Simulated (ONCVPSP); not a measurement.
**Before and after: ONCV potential for Am (Z = 95)**

```json
{
 "Element": "americium (Am)",
 "Generator": "ONCVPSP 4.0.1",
 "Type": "optimised norm-conserving Vanderbilt (ONCV)",
 "Functional": "LDA (Perdew-Zunger)",
 "Relativity": "scalar-relativistic",
 "Frozen core": "[Xe] 4f14 5d10 5f6",
 "Valence charge": "11",
 "Reference configuration": "6s2 6p6 6d1 7s2",
 "Partial waves": "6s+7s: rc 2.10 bohr, ncon 4, nbas 7, qcut 5.1 1/bohr, 2 projectors; 6p: rc 1.85 bohr, ncon 3, nbas 7, qcut 4.8 1/bohr, 2 projectors, debl 1.1 Ha; 6d: rc 3.60 bohr, ncon 4, nbas 7, qcut 5.1 1/bohr, 2 projectors, debl 2.2 Ha",
 "Local potential": "polynomial inside 1.50 bohr (lpopt 5, dvloc0 0 Ha)",
 "Core correction": "Teter function, fcfact 4.75, rcfact 1.5"
}
```

All-electron outer shells of the reference configuration (LDA (Perdew-Zunger), scalar-relativistic, ld1.x):

```json
{"shell": "6s", "level (eV)": "-54.25", "outermost node (bohr)": "0.73", "outermost maximum (bohr)": "1.26"}
{"shell": "6p", "level (eV)": "-25.48", "outermost node (bohr)": "0.83", "outermost maximum (bohr)": "1.50"}
{"shell": "5f", "level (eV)": "-6.12", "outermost node (bohr)": "0.41", "outermost maximum (bohr)": "0.95"}
{"shell": "7s", "level (eV)": "-4.63", "outermost node (bohr)": "1.64", "outermost maximum (bohr)": "3.27"}
{"shell": "6d", "level (eV)": "-2.27", "outermost node (bohr)": "1.00", "outermost maximum (bohr)": "2.30"}
```

Change: s: qcut 6.6.

Cutoffs: the cutoffs (Ha) at which the residual kinetic energy of the hardest occupied pseudo-wave falls to 1 and 0.1 mHa per electron; they do not see the model core or the augmentation charge, which bear on the density cutoff. Errors are all-electron minus pseudo energies relative to the spin-unpolarised reference configuration.

Question: Predict the effect on cutoff, ghosts and configuration errors.

Answer: The potential gets harder (12 Ha and 47 Ha → 14 Ha and 47 Ha); a bound ghost appears in s, which as a rule spoils a file; the lowest positive-energy flag moves from s at 11.7 eV to p at 107.5 eV; of the 3 tests that both files solve, the error grows in 0 and shrinks in 2 by more than 15 % and 0.3 meV (median size 7.2 → 5.5 meV); the range in which the s phases agree widens (upper end 0.4 → at the end of the scan). The waves are optimised to have the least kinetic energy above qcut, so the cutoff follows it (qcut²/2 in Ha).

| quantity | base | changed |
| --- | --- | --- |
| cutoff, loose | 12 Ha | 14 Ha |
| cutoff, tight | 47 Ha | 47 Ha |
| loose cutoff by channel | s 11 Ha, p 12 Ha, d 5.7 Ha | s 14 Ha, p 12 Ha, d 5.7 Ha |
| bound ghosts | none | s |
| GHOST(+) flags under 300 eV | s at 11.7 eV, p at 107.5 eV | p at 107.5 eV |
| tests with a reliable result | 3 of 4 | 3 of 4 |
| error for 6s2 6p6 6d1 7s1, meV [ΔE 7.27 eV] | -4.7 | -4.4 |
| error for 6s2 6p6 6d1 7s0, meV [ΔE 20.23 eV] | -11 | -8.8 |
| error for 6s2 6p6 6d1 7s0 7p2, meV [ΔE 7.41 eV] | -7.2 | -5.5 |
| s: phases at 2.13 bohr within 0.05 rad from the reference energy up to (Ha; the scan ends near 5) | 0.4 | to the end of the scan |
| p: phases at 1.88 bohr within 0.05 rad from the reference energy up to (Ha; the scan ends near 5) | 3.0 | 3.0 |
| d: phases at 3.64 bohr within 0.05 rad from the reference energy up to (Ha; the scan ends near 5) | 3.0 | 3.0 |
| rms error of d²Exc/dni dnj with the model core, mHa | 0.62 | 0.76 |

 A true bound ghost makes a file unfit for plane-wave use even where its test errors are small: the radial tests pick states by their node count and pass the ghost by.

The phases are scanned on a grid, which can step over a narrow ghost, so a range of agreement may be shorter than given.

Cost: of two timed runs behind this, the shorter needed 6.1 s of wall time and the longer 6.2 s, on one thread (processor not recorded).
